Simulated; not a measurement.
The thallium ion Tl+, 80 electrons, occupied as [Hg]. Method: scalar-relativistic Kohn-Sham, PBE, spin-polarised, spherical densities, point nucleus; computed with a radial shooting solver on a logarithmic mesh with Libxc functionals.

Normalised radial functions P(r) = r R(r), r in bohr:

r	5p	6p
0.001843	0.0075	0.0020
0.002498	0.0122	0.0032
0.003413	0.0203	0.0054
0.004662	0.0333	0.0088
0.006319	0.0533	0.0141
0.008632	0.0845	0.0223
0.01179	0.1295	0.0343
0.01611	0.1889	0.0500
0.02183	0.2536	0.0671
0.02983	0.3050	0.0806
0.04075	0.2981	0.0787
0.05567	0.1788	0.0470
0.07545	-0.0632	-0.0171
0.1031	-0.3455	-0.0916
0.1408	-0.4241	-0.1114
0.1924	-0.0944	-0.0225
0.2607	0.4431	0.1192
0.3562	0.6188	0.1579
0.4866	0.0477	-0.0062
0.6595	-0.7930	-0.2202
0.901	-1.1788	-0.2434
1.231	-0.8960	0.0062
1.682	-0.4098	0.3546
2.279	-0.1170	0.5811
3.113	-0.0177	0.5941
4.253	-0.0012	0.4249
5.811	0.0000	0.2031
7.875	0.0000	0.0607
10.76	0.0000	0.0094

5p: eigenvalue -83.389 eV, 3 radial nodes at r = 0.0704, 0.203, 0.495 bohr, <r> = 1.01 bohr, 90 % of the charge inside 1.46 bohr. 6p (empty): eigenvalue -8.190 eV, 4 radial nodes at r = 0.0703, 0.202, 0.483, 1.22 bohr, <r> = 3.27 bohr, 90 % of the charge inside 4.88 bohr.

Run time: the run behind this needed 0.44 s on one thread (processor not recorded).
